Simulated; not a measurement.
Input file:

```yaml
crystal:
  periodic: [false, false, false]
  atoms:
    - { symbol: B, position_ang: [0.021547, 0.014514, 0.060888] }
    - { symbol: "N", position_ang: [-0.006598, -0.000346, 1.458091] }
    - { symbol: H, position_ang: [-0.882762, -0.084829, 1.999093] }
    - { symbol: H, position_ang: [0.84134, 0.07186, 2.046262] }
    - { symbol: F, position_ang: [1.129044, 0.121374, -0.635075] }
    - { symbol: Cl, position_ang: [-1.570271, -0.122573, -0.809259] }
basis:
  gaussian: { orbitals: STO-3G }
hamiltonian:
  xc: cam_b3lyp
md:
  timestep: 3.0
  n_steps: 40
  ensemble: nve
  temperature: 50.0
  initial_velocities: maxwell_boltzmann
  seed: 124076
```

Command:

```bash
$ dft run input.yaml --threads 1 --pin off --max-ram 2048MiB --backend cpu --events-out ev --progress --plain --runs-dir out
```

Hardware: 1 thread of Arm Neoverse V2 (shared host).

Roughly how long does this run take, and how much memory?

4.9 min, with a peak of 0.093 GiB, for 41 ionic steps.
